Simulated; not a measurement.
Results of a calculation; reference values are marked as such.
The francium ion Fr42+, 45 electrons, occupied as [Kr] 4d9.

Level of theory: non-relativistic Kohn-Sham, LDA (Slater exchange, Perdew-Wang correlation), spin-unpolarised, spherical densities, point nucleus; relativity is left out, which matters for an element this heavy (a radial shooting solver on a logarithmic mesh with Libxc functionals).

Energy parts (eV):
part                       energy
total                  -581653.48
kinetic                 581537.32
electron-nucleus      -1292711.82
Hartree                 138008.86
exchange-correlation     -8487.84

Orbitals (lengths in bohr, moments of r in powers of bohr; <r^-3> diverges for s and p1/2; r(max) is where P^2 peaks):
| orbital | occ. | eigenvalue (eV) | <r^4> | r(max) | <r> | <r^-3> |
|---|---|---|---|---|---|---|
| 1s | 2 | -91181.41 | 4.116e-07 | 0.01155 | 0.01740 | - |
| 2s | 2 | -17131.81 | 0.00006502 | 0.06260 | 0.07298 | - |
| 2p | 6 | -16604.89 | 0.00004043 | 0.04847 | 0.06157 | 23590 |
| 3s | 2 | -5563.546 | 0.002034 | 0.1692 | 0.1809 | - |
| 3p | 6 | -5314.507 | 0.001768 | 0.1587 | 0.1716 | 5378 |
| 3d | 10 | -4851.145 | 0.001135 | 0.1240 | 0.1491 | 966.9 |
| 4s | 2 | -2481.466 | 0.03008 | 0.3556 | 0.3626 | - |
| 4p | 6 | -2368.560 | 0.02974 | 0.3507 | 0.3589 | 1669 |
| 4d | 9 | -2164.392 | 0.02775 | 0.3340 | 0.3473 | 287.6 |

The highest occupied level is 4d at -2164.4 eV. The density falls to 0.001 e/bohr^3 at r = 0.98 bohr.

Cost: the calculation behind this took 0.1 s (wall time) on one thread (processor not recorded).
